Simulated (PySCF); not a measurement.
H6InNO, neutral, multiplicity 1. Atoms are numbered in the order given.

```xyz
9

In    -0.3404    -0.1433     0.2928
H      0.2411    -1.0834     1.6285
H     -1.9048    -0.1147    -0.4397
O      0.7210     1.5922    -0.0502
H      1.1238     1.9923     0.7261
N      1.0720    -0.6677    -1.5150
H      0.6735    -0.7704    -2.4464
H      1.8189    -1.3502    -1.4019
H      1.4568     0.2844    -1.4080
```
Charge 0, spin multiplicity 1.

Geometry optimised at PBE0-D3(BJ)/def2-SVP. The def2 effective core potentials stand for the cores of In; spin–orbit coupling is left out.

Level of theory: CAM-B3LYP/def2-TZVPD in PySCF.

Gas-phase values at a fixed geometry.

Computed frontier levels, gap, dipole moment and polarisability:
The highest occupied level comes out as -8.72 eV, the lowest empty level comes out as 0.08 eV and the orbital gap is 8.80 eV. The dipole moment is 3.27 D and the quadrupole, principal values (traceless, Buckingham form, about the centre of nuclear charge) comes out as -10.97, -3.00, 13.96 D·Å. The mean static polarisability comes out as 57.7 bohr³ (8.55 Å³) and the polarisability, principal values comes out as 54.5, 58.3, 60.2 bohr³.
